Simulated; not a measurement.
The gradient vanishes at this geometry of [YCl3]+.

```xyz
4

Y     -0.0018     0.9049     0.2157
Cl     1.7766    -0.8113    -0.1862
Cl    -0.2420    -1.2205     1.5180
Cl    -1.5328     1.1268    -1.5475
```
Charge +1, spin multiplicity 2.

Question: A frequency calculation with PBE0/def2-TZVP with def2 ECPs, unrestricted as run follows. What does it show?

Answer: Minimum. Vibrational wavenumbers (cm⁻¹): 61, 68, 188, 257, 352, 426. No other multiplicity that converged ends lower. At this point <S²> = 0.76.  Spin–orbit coupling is left out, which matters for heavy atoms.
